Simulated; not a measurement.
Program: an electronic-structure code. Geometries: PBE0-D4/def2-TZVP. ΔE: electronic, gas phase. CCSD(T)/CBS is the MP2 limit (def2-TZVPP, def2-QZVPP) plus CCSD(T) − MP2 in def2-TZVPP, frozen cores. DFT in def2-TZVPP. B3LYP here is the variant with VWN-RPA as its local correlation; programs differ in this. One conformer a species, not always the lowest.

`FC[SiH]1CC1` + `NCSP` → `P[SiH]1CC1` + `NCSCF`  (formal exchange of groups at the Si–C bond)

```csv
level,ΔE (kcal/mol),difference from CCSD(T)/CBS
r2SCAN-D4,2.7,0.3
PBE0-D4,2.2,-0.2
B3LYP-D4,3.6,1.2
r2SCAN,2.6,0.2
PBE0,2.1,-0.3
B3LYP,3.4,1.0
HF/def2-TZVPP,3.1,0.7
MP2/def2-TZVPP,2.1,-0.3
MP2/def2-QZVPP,2.5,0.1
SCS-MP2/def2-QZVPP,2.7,0.3
CCSD(T)/CBS,2.4,0
```

Largest T1 diagnostic among the species: 0.012.

In def2-TZVPP, CCSD(T) changes the Hartree–Fock value by −1.2 kcal/mol (the triples alone add −0.1 kcal/mol) and MP2 changes it by −0.9 kcal/mol.

CCSD(T)/CBS has its own doubt, a few kJ/mol and more with outer-core shells, so smaller differences from it don't rank the levels.

Wall-clock times of runs on species here: PBE0-D4/def2-TZVP vibrational analysis (2 runs), 3.3 to 3.8 min each. They ran on 2 threads of Arm Neoverse V1. Shared hosts; development build.
